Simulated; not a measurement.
Results of a calculation; reference values are marked as such.
The mean radii <r> (bohr) of the occupied orbitals of an atom or ion are listed with their occupations. Code: a radial shooting solver on a logarithmic mesh with Libxc functionals. Model: scalar-relativistic Kohn-Sham, r2SCAN, spin-polarised, spherical densities, finite nucleus; meta-GGA in the generalised Kohn-Sham scheme; Fermi nuclear charge, rms radius of each element as measured or else 0.836 A^(1/3) + 0.57 fm.

| orbital | occ. | <r> |
|---|---|---|
| 1s up | 1 | 0.009467 |
| 1s down | 1 | 0.009467 |
| 2s down | 1 | 0.03978 |
| 2s up | 1 | 0.03978 |
| 2p up | 3 | 0.04059 |
| 2p down | 3 | 0.04059 |
| 3s up | 1 | 0.1041 |
| 3s down | 1 | 0.1041 |
| 3p up | 3 | 0.1145 |
| 3p down | 3 | 0.1145 |
| 3d up | 5 | 0.1060 |
| 3d down | 5 | 0.1060 |
| 4s up | 1 | 0.2221 |
| 4s down | 1 | 0.2221 |
| 4p up | 3 | 0.2507 |
| 4p down | 3 | 0.2507 |
| 4d up | 5 | 0.2593 |
| 4d down | 5 | 0.2593 |
| 4f up | 7 | 0.2458 |
| 4f down | 7 | 0.2458 |
| 5s up | 1 | 0.4385 |
| 5s down | 1 | 0.4385 |
| 5p up | 3 | 0.5088 |
| 5p down | 3 | 0.5088 |
| 5d up | 5 | 0.5720 |
| 5d down | 5 | 0.5719 |
| 6s up | 1 | 0.8859 |
| 6s down | 1 | 0.8862 |
| 5f up | 7 | 0.6724 |
| 5f down | 7 | 0.6724 |
| 6p up | 3 | 1.109 |
| 6p down | 3 | 1.109 |
| 6d up | 5 | 1.554 |
| 6d down | 5 | 1.532 |
| 7s up | 1 | 2.205 |
| 7s down | 1 | 2.130 |
| 7p up | 2 | 3.502 |

Name the element and its charge. Open shells, if any, are filled with parallel spins first.

Answer. Z = 114, flerovium, charge 0: Fl in [Rn] 5f14 6d10 7s2 7p2. The 1s radius gives Z: for a bare nucleus <r> = (2 gamma + 1)/(2Z) with gamma = sqrt(1 - (Z/c)^2), 0.009254 bohr for Z = 114, and screening makes it slightly larger (0.009467 here). The occupations add up to 114, and the charge is Z minus that.

Time and hardware: the calculation behind this took 0.52 s of wall time on one thread (processor not recorded).
